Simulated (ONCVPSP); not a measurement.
**PBE ONCV dataset for astatine (At), scalar-relativistic all-electron reference.**

astatine, optimised norm-conserving Vanderbilt (ONCV), made with ONCVPSP 4.0.1 (PBE, scalar-relativistic). Core [Xe] 4f14 5d10, reference 6s2 6p4.5 (charge +0.5). Waves: 6s: rc 1.40 bohr, ncon 4, nbas 8, qcut 5.1 1/bohr, 2 projectors, debl 2.5 Ha; 6p: rc 2.10 bohr, ncon 4, nbas 7, qcut 3.2 1/bohr, 1 projector; d scattering state at 0.11 Ha: rc 1.75 bohr, ncon 3, nbas 7, qcut 5.7 1/bohr, 2 projectors, debl 3.6 Ha. Local part: polynomial inside 1.20 bohr (lpopt 5, dvloc0 -1 Ha). Core correction: Teter function, fcfact 4, rcfact 1.65.

**Question.** Does this generation succeed?

**Answer.** No. ONCVPSP 4.0.1 stopped with "optimize: ERROR ps0norm > uunorm, code will stop": the continuity conditions at rc already need more norm inside rc than the all-electron wave has, so norm conservation cannot be met. It happened in the s channel.

The ONCVPSP run behind this lasted 0.46 s of wall time on one thread (processor not recorded).
